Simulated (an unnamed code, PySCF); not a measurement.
C4H8O2, SMILES C1COCCO1: 1,4-dioxane, here in the twist-boat form (D2, no centre of inversion), not the chair that the real molecule takes. Atoms are numbered in the order given.

```xyz
14

C      1.1298     0.6731    -0.3463
C      1.1298    -0.6731     0.3463
O      0.0000    -1.4399     0.0000
C     -1.1298    -0.6731    -0.3463
C     -1.1298     0.6731     0.3463
O      0.0000     1.4399     0.0000
H      2.0266     1.2463    -0.0612
H      1.1738     0.5191    -1.4431
H      2.0266    -1.2463     0.0612
H      1.1738    -0.5191     1.4431
H     -1.1738    -0.5191    -1.4431
H     -2.0266    -1.2463    -0.0612
H     -2.0266     1.2463     0.0612
H     -1.1738     0.5191     1.4431
```
Charge 0, spin multiplicity 1.

Coordinates come from a PBE0-D3(BJ)/def2-SVP optimisation. Only the twist-boat was computed; it is a local minimum at both levels.

Two levels are set side by side: PBE-D3(BJ)/def2-SVP (unnamed code) and PBE0-D3(BJ)/def2-SVP (unnamed code). Each level has its own optimised geometry; the coordinates shown are those of the second. Frequencies come from the Hessian of PySCF at each geometry. Differences are taken from unrounded values.

```tsv
quantity	PBE0-D3(BJ)
mean bond length (Å)	1.250
bond C1–C2 (Å)	1.514
bond C1–O6 (Å)	1.409
bond C2–O3 (Å)	1.409
bond O3–C4 (Å)	1.409
bond C4–C5 (Å)	1.514
bond C5–O6 (Å)	1.409
bond C1–H7 (Å)	1.102
bond C1–H8 (Å)	1.108
bond C2–H9 (Å)	1.102
bond C2–H10 (Å)	1.108
bond C4–H11 (Å)	1.108
bond C4–H12 (Å)	1.102
bond C5–H13 (Å)	1.102
bond C5–H14 (Å)	1.108
highest harmonic wavenumber (cm⁻¹)	3111
mean harmonic wavenumber (cm⁻¹)	1497
zero-point energy (kcal/mol)	77.03
```

Problem. What does PBE-D3(BJ) give, and how far is it from PBE0-D3(BJ)? (The exact figures need the calculation; the answer reports its results.)

Solution. 
```csv
quantity,PBE-D3(BJ),PBE-D3(BJ) minus PBE0-D3(BJ)
mean bond length (Å),1.261,0.011
bond C1–C2 (Å),1.523,0.009
bond C1–O6 (Å),1.424,0.016
bond C2–O3 (Å),1.424,0.016
bond O3–C4 (Å),1.424,0.016
bond C4–C5 (Å),1.523,0.009
bond C5–O6 (Å),1.424,0.016
bond C1–H7 (Å),1.111,0.009
bond C1–H8 (Å),1.118,0.010
bond C2–H9 (Å),1.111,0.009
bond C2–H10 (Å),1.118,0.010
bond C4–H11 (Å),1.118,0.010
bond C4–H12 (Å),1.111,0.009
bond C5–H13 (Å),1.111,0.009
bond C5–H14 (Å),1.118,0.010
highest harmonic wavenumber (cm⁻¹),3008,-103
mean harmonic wavenumber (cm⁻¹),1439,-57
zero-point energy (kcal/mol),74.08,-2.95
```

Exact exchange shortens and stiffens bonds; PBE has none. Differences between two approximate levels are no errors against the true value.
